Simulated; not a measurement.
Task: All-electron atom: Hs III in [Hg] 5f14 6p5 6d5 7s2 (not the ground configuration). Calculated with a radial shooting solver on a logarithmic mesh with Libxc functionals: scalar-relativistic Kohn-Sham, exchange-only B88, spin-unpolarised, spherical densities, finite nucleus; Fermi nuclear charge, rms radius 5.97 fm (estimated from 0.836 A^(1/3) + 0.57 fm). Some entries of the table are withheld. Estimate them.

orbital,occ.,eigenvalue (eV),<1/r> (bohr^-1)
1s,2,(1),170.6
2s,2,-34843.40,40.31
2p,6,-26854.44,29.84
3s,2,-9253.613,14.50
3p,6,-7109.576,11.65
3d,10,-5702.966,10.56
4s,2,-2598.521,6.352
4p,6,-1903.558,5.268
4d,10,(2),4.727
4f,14,-855.0461,4.376
5s,2,-661.1627,2.991
5p,6,-432.5677,2.478
5d,10,-241.3192,2.105
6s,2,(3),1.326
6p,5,-68.8910,1.025
5f,14,(4),1.634
6d,5,-24.2969,0.6966
7s,2,-24.2357,0.5176

Result: 
(1) 1s eigenvalue (eV): -174161.2
(2) 4d eigenvalue (eV): -1367.791
(3) 6s eigenvalue (eV): -127.2508
(4) 5f eigenvalue (eV): -65.8335

The calculation behind this took 0.23 s of wall time on one thread (processor not recorded).
